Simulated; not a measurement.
All-electron atom: Pa in [Rn] 5f2 6d1 7s2 (the NIST ground configuration).

Calculated with a radial shooting solver on a logarithmic mesh with Libxc functionals: scalar-relativistic Kohn-Sham, LDA (Slater exchange, VWN5 correlation), spin-unpolarised, spherical densities, finite nucleus; Fermi nuclear charge, rms radius 5.6995 fm.

Energy parts (hartree):
| part | energy |
|---|---|
| total | -27177.0351 |
| kinetic | 31769.3918 |
| electron-nucleus | -68642.0777 |
| Hartree | 10144.6779 |
| exchange-correlation | -449.0271 |

Orbitals (lengths in bohr, moments of r in powers of bohr; <r^-3> diverges for s and p1/2):
orbital,occ.,eigenvalue (hartree),<r>,<r^-3>,<1/r>,<r^4>
1s,2,-4145.500,0.01389,-,120.1,2.082e-07
2s,2,-772.0106,0.05831,-,28.31,0.00002866
2p,6,-644.4939,0.05414,45310,23.81,0.00002575
3s,2,-194.1625,0.1504,-,10.45,0.001012
3p,6,-158.6440,0.1543,10940,9.178,0.001195
3d,10,-127.1406,0.1403,1229,8.529,0.0009215
4s,2,-49.06446,0.3262,-,4.558,0.02063
4p,6,-37.44716,0.3509,2860,4.021,0.02850
4d,10,-25.53510,0.3644,291.9,3.632,0.03600
4f,14,-12.83416,0.3623,64.76,3.287,0.04256
5s,2,-10.81579,0.6819,-,2.048,0.3791
5p,6,-7.23639,0.7679,669.1,1.768,0.6268
5d,10,-3.42395,0.9069,54.93,1.458,1.326
5f,2,-0.09240,1.613,4.648,0.8524,31.91
6s,2,-1.68430,1.508,-,0.8729,9.274
6p,6,-0.82838,1.864,107.1,0.6935,23.07
6d,1,-0.09213,3.320,3.456,0.3913,339.5
7s,2,-0.15845,4.106,-,0.3049,559.1

The highest occupied level is 6d at -2.507 eV. The electron density at the nucleus is 6.27e+06 e/bohr^3 (large components only).

Timing: the run behind this took 0.99 s on one thread (processor not recorded).
